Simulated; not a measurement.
Results of a calculation; reference values are marked as such.
All-electron atom: Rn33+ in [Kr] 4d10 4f7.

Code: a radial shooting solver on a logarithmic mesh with Libxc functionals. Model: non-relativistic Kohn-Sham, PBE, spin-polarised, spherical densities, point nucleus; open shells are filled with parallel spins first (spin-orbit coupling, left out, can overturn this in heavy ions); relativity is left out, which matters for an element this heavy.

Energy parts (Ry):
part                       energy
total                 -42621.5645
kinetic                42615.1789
electron-nucleus      -96619.8746
Hartree                12074.3360
exchange-correlation    -691.2048

Orbitals (lengths in bohr, moments of r in powers of bohr; r(90%) holds 90 % of the orbital's charge):
| orbital | occ. | eigenvalue (Ry) | <1/r> | <r> | <r^2> | r(90%) |
|---|---|---|---|---|---|---|
| 1s up | 1 | -6498.804 | 85.45 | 0.01759 | 0.0004135 | 0.0313 |
| 1s down | 1 | -6498.805 | 85.45 | 0.01759 | 0.0004135 | 0.0313 |
| 2s up | 1 | -1178.680 | 20.20 | 0.07383 | 0.006385 | 0.113 |
| 2s down | 1 | -1178.630 | 20.20 | 0.07382 | 0.006383 | 0.113 |
| 2p up | 3 | -1140.307 | 20.24 | 0.06231 | 0.004697 | 0.100 |
| 2p down | 3 | -1140.278 | 20.24 | 0.06231 | 0.004696 | 0.100 |
| 3s up | 1 | -350.9149 | 7.926 | 0.1843 | 0.03863 | 0.268 |
| 3s down | 1 | -350.0285 | 7.938 | 0.1840 | 0.03855 | 0.268 |
| 3p up | 3 | -332.5661 | 7.884 | 0.1750 | 0.03536 | 0.260 |
| 3p down | 3 | -331.7678 | 7.897 | 0.1748 | 0.03527 | 0.260 |
| 3d up | 5 | -298.3622 | 7.819 | 0.1522 | 0.02695 | 0.234 |
| 3d down | 5 | -297.7998 | 7.831 | 0.1519 | 0.02685 | 0.234 |
| 4s up | 1 | -139.5667 | 3.710 | 0.3827 | 0.1643 | 0.542 |
| 4s down | 1 | -138.7027 | 3.697 | 0.3835 | 0.1650 | 0.543 |
| 4p up | 3 | -131.2735 | 3.645 | 0.3809 | 0.1639 | 0.545 |
| 4p down | 3 | -130.4020 | 3.631 | 0.3819 | 0.1647 | 0.546 |
| 4d up | 5 | -116.0530 | 3.518 | 0.3737 | 0.1596 | 0.546 |
| 4d down | 5 | -115.1409 | 3.503 | 0.3749 | 0.1606 | 0.548 |
| 4f up | 7 | -95.85001 | 3.319 | 0.3507 | 0.1408 | 0.529 |
| 4f down | 0 | -94.77826 | 3.307 | 0.3524 | 0.1423 | 0.533 |
| 5s up | 0 | -73.75459 | 2.020 | 0.6918 | 0.5325 | 0.958 |
| 5s down | 0 | -73.39516 | 2.012 | 0.6939 | 0.5356 | 0.960 |
| 5p up | 0 | -69.99352 | 1.974 | 0.7017 | 0.5497 | 0.976 |
| 5p down | 0 | -69.63858 | 1.966 | 0.7040 | 0.5531 | 0.979 |

The highest occupied level is 4f up at -1304.1 eV. The electron density at the nucleus is 4.577e+05 e/bohr^3. Summed over all electrons, <r^2> = 4.502 bohr^2, which gives a Langevin (diamagnetic) susceptibility term of -3.57 x 10^-6 cm^3/mol. The density falls to 0.001 e/bohr^3 at r = 1.11 bohr.

The calculation behind this took 0.26 s of wall time on one thread (processor not recorded).
